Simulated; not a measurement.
A set of 12 reactions (hydrogen abstraction), with CCSD(T)/CBS values in kJ/mol:

```
                                                      reaction      ΔE
                   `CB(C)S` + `[SiH3]`• → `[CH2]B(C)S`• + SiH₄    25.7
                            CH₃OH + `[SiH3]`• → `C[O]`• + SiH₄    70.8
                 `[F][SbH][F]` + `[OH]`• → `[F][Sb][F]`• + H₂O  -238.9
          `C[O][GaH][CH3]` + `[CH3]`• → `C[O][Ga][CH3]`• + CH₄  -114.1
                    CH₃OH + `F[C](F)F`• → `[CH2]O`• + `FC(F)F`   -43.6
               `C[Si](O)(F)F` + F• → `[CH2][Si](O)(F)F`• + H–F  -134.8
        `[SiH3][SiH2][SiH3]` + H• → `[SiH2][SiH2][SiH3]`• + H₂   -66.9
              `C=[CH][SnH3]` + `[OH]`• → `C=[CH][SnH2]`• + H₂O  -190.1
`[OH][GeH]([OH])[Cl]` + `[CH3]`• → `[OH][Ge]([OH])[Cl]`• + CH₄   -91.3
                              `O[SiH3]` + H• → `O[SiH2]`• + H₂   -48.8
        `[NH2][SnH2][F]` + `[SiH3]`• → `[NH2][SnH][F]`• + SiH₄   -73.3
                       `[F][SbH][F]` + H• → `[F][Sb][F]`• + H₂  -169.9
```

Program: an electronic-structure code. Geometries: PBE0-D4/def2-TZVP. ΔE: electronic, gas phase. CCSD(T)/CBS adds triple-zeta CCSD(T) − MP2 to the extrapolated MP2 energy (def2 sets, frozen cores). This one scheme is used for every species, atoms too. Functionals use def2-TZVPP. B3LYP here is the variant with VWN-RPA as its local correlation; programs differ in this. Open shells (•) are unrestricted, without spin–orbit coupling. Spin–orbit coupling would lower the free atoms: a little for F. def2 core potentials past Kr. For Ga, Ge, Sb, Sn outer-core shells are correlated without core-valence functions, so the limit isn't a true one: a few kJ/mol of doubt a bond, and 10 to 20 or more in all where bonds break to atoms. Scalar relativity is left out up to krypton. One conformer a species, not always the lowest.

Task: Give the mean, mean absolute and largest difference (level minus CCSD(T)/CBS, kJ/mol) for: PBE-D4, r2SCAN-D4, PBE0-D4, ωB97X-V, r2SCAN, B3LYP, MP2/def2-TZVPP, SCS-MP2/def2-TZVPP, CCSD(T)/def2-TZVPP, HF/def2-QZVPP, MP2/def2-QZVPP, SCS-MP2/def2-QZVPP, HF/CBS(def2), MP2/CBS(def2). (An estimate is asked.)

Result: the program gave:
```
             level  mean  mean absolute  largest
            PBE-D4  -8.6           11.2    -33.6
         r2SCAN-D4  -4.5            6.9    -14.3
           PBE0-D4  -0.5            6.6    -15.8
           ωB97X-V   1.8            8.5    -21.3
            r2SCAN  -4.7            7.0    -14.4
             B3LYP  -8.2           11.4    -21.7
    MP2/def2-TZVPP   2.7            9.7     24.3
SCS-MP2/def2-TZVPP   4.0            4.8     11.7
CCSD(T)/def2-TZVPP   2.5            3.5     12.1
     HF/def2-QZVPP  22.9           37.2     73.9
    MP2/def2-QZVPP   1.0           11.2     27.6
SCS-MP2/def2-QZVPP   2.4            4.2     11.2
      HF/CBS(def2)  22.8           37.1     73.7
     MP2/CBS(def2)   0.2           12.2     29.7
```

The largest T1 diagnostic in the set is 0.023, for `C=[CH][SnH2]`• (customary mark 0.045).

CCSD(T)/CBS is a level of theory with its own doubt, and the functionals carry their triple-zeta basis error, so these figures describe this set and don't rank the functionals.

Wall times of runs on species here (2 to 11 atoms): PBE-D4/def2-TZVPP single point (31 runs), 0.1 to 3.6 s each on 2 to 4 threads; r2SCAN-D4/def2-TZVPP single point (31 runs), 0.2 to 7.5 s each on 2 to 4 threads; wB97X-V/def2-TZVPP single point (31 runs), 0.15 to 12 s each on 2 to 4 threads; CCSD(T)/def2-TZVPP single point (31 runs), 0.1 s to 17 min each on 2 to 4 threads, plus one NVIDIA H100 GPU for 3 of the runs; MP2/def2-QZVPP single point (16 runs), 3.6 to 30 s each on 2 to 4 threads, plus one NVIDIA H100 GPU for one of the runs; PBE0-D4/def2-TZVP vibrational analysis (29 runs), 0.15 s to 2.7 min each on 2 to 4 threads. They ran on various AMD EPYC, Arm Neoverse and Intel Xeon processors (where recorded). Some hosts and some GPUs were shared with other jobs. The program was a development build.
